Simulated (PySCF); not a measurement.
## Computed vibrations of ThO2(H2O)4

ThO2(H2O)4 (singlet). PySCF 2.14.0, RKS B3LYP, Th Stuttgart RSC 1997 with ECP60, O def2-SVP, H def2-SVP; non-relativistic Hamiltonian with scalar-relativistic core potentials where named; density fitting; no spin-orbit coupling. Central differences of gradients.

```xyz
15

Th    0.0000    0.0000    0.0000
O     0.0000    0.0000    1.9808
O     0.0000    0.0000   -1.9808
O     2.6638    0.0347    0.0000
H     3.1587   -0.2446    0.7828
H     3.1587   -0.2446   -0.7828
O    -0.0347    2.6638    0.0000
H     0.2446    3.1587    0.7828
H     0.2446    3.1587   -0.7828
O    -2.6638   -0.0347    0.0000
H    -3.1587    0.2446    0.7828
H    -3.1587    0.2446   -0.7828
O     0.0347   -2.6638    0.0000
H    -0.2446   -3.1587    0.7828
H    -0.2446   -3.1587   -0.7828
```

Run from Python with OMP_NUM_THREADS=4. Where DIIS fails, smearing, a level shift and second-order steps follow.
It took 3.3 min on 4 threads of Arm Neoverse V2 (shared host).

(1) What are the harmonic wavenumbers and infrared intensities?

(2) Is this a minimum?

Answers

(1) Modes are labelled in C4h; negative numbers are unstable modes, those under 60 cm⁻¹ near the noise; a finer grid moves soft modes by up to 10 cm⁻¹.
```
cm⁻¹  km/mol  symmetry
 -91       –        eg
 -91       –        eg
 -75       –        eu
 -75       –        eu
 -59       –        bu
 -37       –        au
 -17       –        eu
 -17       –        eu
  48     0.0        bg
 205     0.0        ag
 219   212.5        eu
 219   212.5        eu
 222     0.0        bg
 245     0.0        ag
 279   333.5        eu
 279   333.5        eu
 282     0.0        bg
 293     0.0        bu
 294    79.9        au
 308     0.0        eg
 308     0.0        eg
 407     0.0        bu
 415     7.4        au
 420     0.0        eg
 420     0.0        eg
 689   695.3        au
 690     0.0        ag
1561     0.0        bg
1561   186.8        eu
1561   186.8        eu
1565     0.0        ag
3796     0.0        bg
3797   121.3        eu
3797   121.3        eu
3798     0.0        ag
3904     0.0        bu
3904     0.0        eg
3904     0.0        eg
3904   472.2        au
```

(2) No: 6 unstable (and 2 more above −25 cm⁻¹, within the noise); the lowest moves the atoms so:
```
Th   0.00  0.00  0.00
O   -0.22  0.08  0.00
O    0.22 -0.08  0.00
O    0.00  0.00 -0.11
H    0.28 -0.08 -0.32
H   -0.28  0.08 -0.32
O    0.00  0.00  0.03
H   -0.08 -0.09  0.12
H    0.08  0.09  0.12
O    0.00  0.00  0.11
H    0.28 -0.08  0.32
H   -0.28  0.08  0.32
O    0.00  0.00 -0.03
H   -0.08 -0.09 -0.12
H    0.08  0.09 -0.12
```
